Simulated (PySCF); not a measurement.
How methods differ on the excitation energy of At⁺

At⁺ [Xe] 4f14 5d10 6s2 6p4 (3P) → At⁺ [Xe] 4f14 5d10 6s1 6p4 7s1 (5P), as a difference of total energies. All numbers are calculated (PySCF 2.14, a scalar-relativistic core potential, in aug-cc-pwCVDZ-PP with ECP60MDF). Correlated levels: valence and next inner shell: nothing frozen outside the core potential. The calculations carry no spin-orbit coupling.

```csv
method,excitation energy (cm⁻¹)
UHF,173250
MP2 (valence and next inner shell),174580
SCS-MP2 (valence and next inner shell),174040
CCSD (valence and next inner shell),171590
CCSD(T) (valence and next inner shell),166610
```

Spin-orbit coupling is strong in these open shells (close to jj coupling). The scalar numbers leave it out and a first-order estimate fails, so it can dominate the gap to the real levels.

The upper state lies above the first ionisation limit, where it may autoionise and the basis confines it. A Rydberg-like electron needs more diffuse functions than a valence basis has.

The promoted electron is Rydberg-like, and one or two diffuse shells describe it only roughly, which tends to raise the upper state.

The coupled-cluster amplitudes are large for the upper state (T1 above 0.03 or a double amplitude above 0.15), so a single reference is strained.
